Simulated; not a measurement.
Species: the lithium ion Li2+. Configuration: 2s1 (not the ground configuration). All-electron calculation, scalar-relativistic Kohn-Sham, PBE, spin-polarised, spherical densities, finite nucleus; open shells are filled with parallel spins first; Fermi nuclear charge, rms radius 2.444 fm. Program: a radial shooting solver on a logarithmic mesh with Libxc functionals.

Unscreened Slater integrals over Kohn-Sham orbitals (cm^-1). They are taken over the spin-up orbitals. Empty in this configuration: 1s.

\begin{tabular}{lr}
integral & value \\ \hline
F0(2s,2s) & 101090 \\
F0(2s,1s) & 140610 \\
G0(2s,1s) & 14438 \\
F0(1s,1s) & 429640 \\
\end{tabular}

The run behind this took 0.07 s of wall time on one thread (processor not recorded).
